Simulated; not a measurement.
Pa12+, configuration [Xe] 4f14 5d10 6s1 (the NIST ground configuration). All-electron calculation, non-relativistic Kohn-Sham, TPSS, spin-polarised, spherical densities, point nucleus; open shells are filled with parallel spins first (spin-orbit coupling, left out, can overturn this in heavy ions); meta-GGA in the generalised Kohn-Sham scheme; relativity is left out, which matters for an element this heavy. Program: a radial shooting solver on a logarithmic mesh with Libxc functionals.

Unscreened Slater integrals over Kohn-Sham orbitals (cm^-1). They are taken over the spin-up orbitals.

integral    value
F0(6s,6s)  133850
F0(6s,5d)  157610
G2(6s,5d)   19706
F0(6s,5p)  160400
G1(6s,5p)   14119
F0(6s,5s)  161490
G0(6s,5s)  9842.0
F0(5d,5d)  226000
F2(5d,5d)  120970
F4(5d,5d)   82907
F0(5d,5p)  236040
F2(5d,5p)  126210
G1(5d,5p)  160020
G3(5d,5p)  101640
F0(5d,5s)  240020
G2(5d,5s)  123840
F0(5p,5p)  247910
F2(5p,5p)  134710
F0(5p,5s)  252670
G1(5p,5s)  176160
F0(5s,5s)  257810

Cost: the run behind this needed 0.29 s on one thread (processor not recorded).
